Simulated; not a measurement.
La49+, 8 electrons, occupied as [He] 2s2 2p4. Calculated with a radial shooting solver on a logarithmic mesh with Libxc functionals: scalar-relativistic Kohn-Sham, RPBE, spin-polarised, spherical densities, point nucleus; open shells are filled with parallel spins first (spin-orbit coupling, left out, can overturn this in heavy ions).

Local quantities along the radius. ELF = 1/(1 + alpha^2) is the electron localisation function; alpha = (tau - tau_W)/tau_unif compares the Pauli kinetic energy density with that of the uniform gas (summed over spins); s = |grad rho|/(2 (3 pi^2)^(1/3) rho^(4/3)) is the reduced gradient; -r V(r) is the screened charge that the Kohn-Sham potential of spin up presents (atomic units); 4 pi r^2 rho is in e/bohr. tau is taken from the large components.

r (bohr)	ELF	alpha	s	-r V(r)	4 pi r^2 rho
0.001179	1.000	0.01398	0.7521	56.87	3.367
0.001417	1.000	0.01418	0.6936	56.83	4.578
0.001717	1.000	0.01459	0.6443	56.78	6.271
0.002081	1.000	0.01523	0.6056	56.72	8.528
0.002521	1.000	0.01617	0.5760	56.65	11.49
0.003055	1.000	0.01751	0.5546	56.56	15.33
0.003672	1.000	0.01931	0.5413	56.47	19.96
0.004449	1.000	0.02195	0.5343	56.34	25.88
0.00539	0.999	0.02572	0.5344	56.20	32.94
0.006531	0.999	0.03126	0.5420	56.02	40.98
0.007851	0.998	0.03921	0.5566	55.83	49.24
0.009513	0.997	0.05218	0.5807	55.59	57.75
0.01153	0.995	0.07363	0.6151	55.31	65.13
0.01397	0.988	0.1111	0.6612	55.00	70.14
0.01692	0.968	0.1806	0.7192	54.65	71.61
0.02034	0.913	0.3078	0.7822	54.27	69.18
0.02465	0.759	0.5636	0.8393	53.84	63.22
0.02986	0.495	1.011	0.8446	53.37	55.80
0.03618	0.299	1.532	0.7356	52.87	50.12
0.04349	0.268	1.651	0.5358	52.40	49.01
0.0527	0.398	1.230	0.3742	51.92	53.07
0.06386	0.633	0.7617	0.3564	51.45	59.59
0.07737	0.799	0.5010	0.4498	50.98	62.86
0.09375	0.866	0.3938	0.6186	50.56	57.78
0.1127	0.876	0.3769	0.8636	50.20	44.68
0.1365	0.839	0.4380	1.274	49.87	27.24
0.1654	0.717	0.6286	2.006	49.57	12.60
0.2005	0.433	1.144	3.458	49.53	4.196
0.241	0.126	2.633	6.528	49.52	1.011
0.292	0.013	8.681	14.66	49.29	0.1437
0.3538	0.001	42.37	39.53	49.13	0.01154

On this mesh the ELF has minima near r = 0.040 bohr, which separate the shells, and maxima near 0.11 (0.88).

Self-consistent cycle (total energy in hartree, residual of the potential): 1: -5593.114430, 7e+01; 2: -5595.785136, 5e+01; 3: -5597.790778, 2e-01; 4: -5597.802462, 8e-02; 5: -5597.801360, 5e-04; 6: -5597.801366, 1e-05; 7: -5597.801366, 7e-07; 8: -5597.801366, 4e-07; 9: -5597.801366, 2e-07; 10: -5597.801366, 9e-08; 11: -5597.801366, 4e-08; 12: -5597.801366, 6e-10.

Run time: the calculation behind this took 0.11 s of wall time on one thread (processor not recorded).
